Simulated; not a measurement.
Isoelectronic series with 16 electrons, each ion in its NIST ground configuration. Method: Dirac Kohn-Sham, PBE, spin-unpolarised, spherical densities, finite nucleus; open shells are shared between the two j in proportion to 2j + 1; Fermi nuclear charge, rms radius of each element as measured or else 0.836 A^(1/3) + 0.57 fm; computed with a radial shooting solver on a logarithmic mesh with Libxc functionals. Total energies (hartree) and mean radii <r> (bohr):

ion    configuration  E (hartree)   3p3/2   3p1/2   3s1/2    2p3/2
S       [Ne] 3s2 3p4   -399.04651   2.075   2.065   1.694   0.4433
Sc5+    [Ne] 3s2 3p4   -756.28359   1.056   1.050   1.009   0.3076
Fe10+   [Ne] 3s2 3p4  -1233.59286  0.7301  0.7247  0.7239   0.2352
Ga15+   [Ne] 3s2 3p4  -1832.52555  0.5608  0.5550  0.5651   0.1902
Kr20+   [Ne] 3s2 3p4  -2555.32456  0.4558  0.4495  0.4630   0.1596
Nb25+   [Ne] 3s2 3p4  -3404.82707  0.3839  0.3771  0.3915   0.1373
Pd30+   [Ne] 3s2 3p4  -4384.49821  0.3315  0.3241  0.3385   0.1205
Sb35+   [Ne] 3s2 3p4  -5498.51733  0.2915  0.2834  0.2974   0.1072
Ba40+   [Ne] 3s2 3p4   -6751.8724  0.2600  0.2512  0.2646  0.09650
Pm45+   [Ne] 3s2 3p4   -8150.5140  0.2344  0.2249  0.2377  0.08769
Dy50+   [Ne] 3s2 3p4   -9701.4731  0.2133  0.2030  0.2151  0.08029
Lu55+   [Ne] 3s2 3p4  -11413.2567  0.1955  0.1844  0.1959  0.07399
Os60+   [Ne] 3s2 3p4  -13296.0669  0.1803  0.1683  0.1793  0.06856
Tl65+   [Ne] 3s2 3p4  -15362.1055  0.1671  0.1543  0.1648  0.06382
Rn70+   [Ne] 3s2 3p4  -17625.9420  0.1556  0.1419  0.1519  0.05964
Pa75+   [Ne] 3s2 3p4  -20106.7218  0.1455  0.1307  0.1403  0.05594
Cm80+   [Ne] 3s2 3p4  -22826.4186  0.1365  0.1206  0.1298  0.05263

Run times: 17 timed runs behind this needed 0.05 to 2.8 s of wall time each (median 0.06 s), on one thread of Arm Neoverse V2. The hosts were shared with other jobs.
